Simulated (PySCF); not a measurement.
Computed with B3LYP-D3(BJ)/def2-TZVP // PBE0-D4/def2-TZVP (PySCF). Isolated molecules, 0 K electronic values unless said otherwise. One relaxed conformer stands for a flexible species; it need not be the lowest. B3LYP has the VWN-RPA correlation part, as in Gaussian. Excitations are Tamm–Dancoff values on a coarser integration grid. The basis has no diffuse functions, so Rydberg states are missing or too high.

Reference species (SMILES): `C=CNC` (C–C–N–C torsion 152°) (neutral, multiplicity 1).

The HOMO–LUMO gap comes out as 6.25 eV and the S1 excitation (TDA) is 5.53 eV. The brightest of the four lowest singlets (TDA) is 6.33 eV and the S1–T1 gap (TDA) is 1.55 eV.

Changed species: `C/C=C\N`.

**Question.** Predict the effect on the HOMO–LUMO gap, S1 excitation (TDA), brightest of the four lowest singlets (TDA) and S1–T1 gap (TDA).

**Answer.** the HOMO–LUMO gap falls by 0.04 eV, to 6.21 eV; the S1 excitation (TDA) falls by 0.35 eV, to 5.18 eV; the brightest of the four lowest singlets (TDA) rises by 0.62 eV, to 6.95 eV; the S1–T1 gap (TDA) drops by 0.49 eV, to 1.06 eV.
